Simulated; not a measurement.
Reactions of CH₅ClNOV, SMILES `[CH3][V](=[NH])([OH])[Cl]`.

Gas-phase electronic energies from the program, PBE0-D4/def2-TZVP geometries. CCSD(T)/CBS adds triple-zeta CCSD(T) − MP2 to the extrapolated MP2 energy (def2 sets, frozen cores). This one scheme is used for every species. For V outer-core shells are correlated without core-valence functions, which leaves a few kJ/mol of doubt a bond. Scalar relativity is left out up to krypton. One conformer a species, not always the lowest.

```csv
reaction,HF/CBS(def2) (kcal/mol)
`[CH3][V](=[NH])([OH])[Cl]` + H₂O → `[NH]=[V]([OH])([OH])[Cl]` + CH₄,-28.7
`[CH3][V](=[NH])([OH])[Cl]` + HCl → `[CH3][V](=[NH])([Cl])[Cl]` + H₂O,-10.1
`[CH3][V](=[NH])([OH])[Cl]` + NH₃ → `[NH]=[V]([NH2])([OH])[Cl]` + CH₄,-21.9
`[CH3][V](=[NH])([OH])[Cl]` + H–F → `[CH3][V](=[NH])([F])[Cl]` + H₂O,-13.2
`[CH3][V](=[NH])([OH])[Cl]` + CH₃OH → `C[O][V]([CH3])(=[NH])[OH]` + HCl,5.3
`[CH3][V](=[NH])([OH])[Cl]` + H–F → `[CH3][V](=[NH])([OH])[F]` + HCl,-2.7
```

(1) Give the CCSD(T)/CBS values in the same order. (An estimate is asked.)

Largest T1 diagnostic: 0.031, for `[CH3][V](=[NH])([OH])[Cl]`, so its coupled-cluster energy is less sure.

## Answers

(1) The program gave: -29.3, -10.7, -25.5, -9.2, 2.8, 1.4 kcal/mol.

Wall times of runs on species here: PBE0-D4/def2-TZVP vibrational analysis (13 runs), 0.8 s to 5.4 min each. They ran on 2 to 4 threads of various AMD EPYC, Arm Neoverse and Intel Xeon processors (where recorded), plus one NVIDIA H100 GPU for one of the runs. Some shared hosts and GPUs; development build.
